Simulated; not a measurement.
Reaction (redistribution): `C=CC[SiH](OC)OC` + `[GeH3][Br]` → `CO[SiH](Br)OC` + `C=C[CH2][GeH3]`

Program: an electronic-structure code. Geometries: PBE0-D4/def2-TZVP. ΔE: electronic, gas phase. CCSD(T)/CBS is the MP2 limit (def2-TZVPP, def2-QZVPP) plus CCSD(T) − MP2 in def2-TZVPP, frozen cores. DFT in def2-TZVPP. B3LYP here is the variant with VWN-RPA as its local correlation; programs differ in this. For Br, Ge outer-core shells are correlated without core-valence functions, which leaves a few kJ/mol of doubt a bond. Scalar relativity is left out up to krypton. Each species was taken in one conformer, which may not be the lowest.

`C=CC[SiH](OC)OC`:

Cartesian coordinates in Å:
```
C -2.283 0.138 -2.237
C -1.036 0.507 -1.968
C 0.088 -0.413 -1.638
Si 0.372 -0.458 0.206
O 0.506 1.043 0.851
C -0.534 1.773 1.453
O 1.777 -1.257 0.441
C 2.337 -1.483 1.714
H -2.570 -0.908 -2.276
H -3.057 0.870 -2.437
H -0.801 1.569 -1.941
H -0.121 -1.434 -1.974
H 1.021 -0.090 -2.112
H -0.759 -1.137 0.905
H -1.283 1.115 1.909
H -1.040 2.408 0.718
H -0.110 2.411 2.231
H 1.637 -2.009 2.374
H 2.627 -0.542 2.190
H 3.227 -2.103 1.591
```

`[GeH3][Br]`:

```xyz
5

Ge   -0.069    0.070    0.163
Br    0.768   -0.775   -1.816
H    -1.353   -0.703    0.477
H    -0.346    1.559   -0.061
H     1.000   -0.151    1.237
```

`CO[SiH](Br)OC`:

Z-matrix (Å, degrees):
```
C
O 1 1.411
H 1 1.094 2 111.0
H 1 1.090 2 107.8 3 -119.2
H 1 1.095 2 111.5 3 121.6
Si 2 1.616 1 125.5 3 -63.3
O 6 1.616 2 105.6 1 175.8
Br 6 2.230 2 110.4 1 56.5
H 6 1.480 2 112.5 1 -61.1
C 7 1.411 6 125.5 2 -175.9
H 10 1.094 7 111.0 6 63.3
H 10 1.090 7 107.8 6 -177.5
H 10 1.095 7 111.5 6 -58.3
```

`C=C[CH2][GeH3]`:

Z-matrix (Å, degrees):
```
C
C 1 1.485
Ge 1 1.972 2 111.2
H 1 1.092 2 111.4 3 -120.3
H 1 1.094 2 111.3 3 119.1
C 2 1.328 1 125.4 3 106.3
H 2 1.089 1 115.9 3 -71.9
H 3 1.539 1 109.6 2 54.3
H 3 1.540 1 110.3 2 174.2
H 3 1.537 1 109.5 2 -65.3
H 6 1.086 2 121.5 1 1.7
H 6 1.083 2 121.4 1 -178.3
```

Question: Is it downhill or uphill in electronic energy at CCSD(T)/CBS, and by how much? (Estimate.)

Answer: the program gave: Downhill: ΔE = -15.0 kJ/mol.

Question: What do these levels give: PBE-D4, r2SCAN-D4, B3LYP-D4, ωB97X-V, PBE, r2SCAN, HF/def2-TZVPP, SCS-MP2/def2-TZVPP, MP2/def2-QZVPP, SCS-MP2/def2-QZVPP, MP2/CBS(def2), CCSD/CBS(def2)? (An estimate is asked.)

Answer: the program gave: PBE-D4 -7.9, r2SCAN-D4 -8.8, B3LYP-D4 -5.4, ωB97X-V -5.3, PBE -8.6, r2SCAN -9.9, HF/def2-TZVPP -0.3, SCS-MP2/def2-TZVPP -11.2, MP2/def2-QZVPP -17.3, SCS-MP2/def2-QZVPP -13.8, MP2/CBS(def2) -19.6, CCSD/CBS(def2) -13.9 kJ/mol.

Largest T1 diagnostic among the species: 0.011.

In def2-TZVPP, CCSD(T) changes the Hartree–Fock value by −9.6 kJ/mol (the triples alone add −1.1 kJ/mol) and MP2 changes it by −14.1 kJ/mol.

Wall-clock times of runs on species here (5 to 20 atoms): PBE-D4/def2-TZVPP single point (4 runs), 0.75 to 7.5 s each on 2 to 4 threads, plus one NVIDIA H100 GPU for 2 of the runs; r2SCAN-D4/def2-TZVPP single point (4 runs), 1.6 to 9 s each on 2 to 4 threads, plus one NVIDIA H100 GPU for 2 of the runs; B3LYP-D4/def2-TZVPP single point (4 runs), 1.1 to 9.5 s each on 2 to 4 threads, plus one NVIDIA H100 GPU for 2 of the runs; MP2/def2-QZVPP single point (4 runs), 4.4 to 19 s each on 2 to 4 threads, plus one NVIDIA H100 GPU for 2 of the runs; CCSD(T)/def2-TZVPP single point (4 runs), 9 to 94 s each on 2 to 4 threads, plus one NVIDIA H100 GPU for 2 of the runs; PBE0-D4/def2-TZVP vibrational analysis (2 runs), 21 s to 1.8 min each on 4 threads. They ran on various AMD EPYC, Arm Neoverse and Intel Xeon processors (where recorded). Some hosts and some GPUs were shared, and the program was a development build.
